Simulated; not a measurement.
One change: `NC(N)N` becomes `NC(N)(N)[SiH3]`.

PBE0-D4/def2-TZVP geometries, multiplicity 1. Each molecule was computed in one conformer, which needn't be the lowest.

```json
{"property": "HOMO energy (ωB97M-V/def2-TZVPP) / eV", "`NC(N)N`": "-9.35"}
{"property": "HOMO energy (B3LYP/def2-TZVPP) / eV", "`NC(N)N`": "-6.68"}
{"property": "LUMO energy (PBE/def2-TZVPP) / eV", "`NC(N)N`": "0.00"}
{"property": "HOMO energy (PBE0/def2-TZVPP) / eV", "`NC(N)N`": "-6.91"}
{"property": "LUMO energy (B3LYP/def2-TZVPP) / eV", "`NC(N)N`": "0.44"}
{"property": "LUMO energy (ωB97M-V/def2-TZVPP) / eV", "`NC(N)N`": "2.20"}
```

(1) What does the change do to each property? (An estimate is asked.)

Answers

(1) Computed: 
| property | `NC(N)(N)[SiH3]` | shift |
| --- | --- | --- |
| HOMO energy (ωB97M-V/def2-TZVPP) / eV | -8.72 | 0.63 |
| HOMO energy (B3LYP/def2-TZVPP) / eV | -6.26 | 0.42 |
| LUMO energy (PBE/def2-TZVPP) / eV | -0.53 | -0.53 |
| HOMO energy (PBE0/def2-TZVPP) / eV | -6.44 | 0.47 |
| LUMO energy (B3LYP/def2-TZVPP) / eV | 0.01 | -0.43 |
| LUMO energy (ωB97M-V/def2-TZVPP) / eV | 1.82 | -0.38 |

With PBE0 the HOMO rises by 0.47 eV and the LUMO falls by 0.52 eV, so the gap narrows by about 0.99 eV. PBE moves the HOMO by 0.22 eV and ωB97M-V by 0.63 eV.

B3LYP here is the variant with VWN-RPA as its local correlation; programs differ in this.

Positive LUMOs are unbound, so they and the gaps depend on the basis.

Wall-clock times of runs on species here (11 to 14 atoms): PBE0-D4/def2-TZVPP single point (2 runs), 2.6 to 5.5 s each on 2 to 4 threads; B97M-V/def2-TZVPP single point, 7.5 s on 2 threads; PBE0-D4/def2-TZVP relaxation (2 runs), 17 to 60 s each on 2 to 4 threads; PBE0-D4/def2-TZVP vibrational analysis, 1.9 min on 2 threads. They ran on AMD EPYC 7B13 or Intel Xeon Platinum 8259CL. The hosts were shared, so the times are rough. The program was a development build.
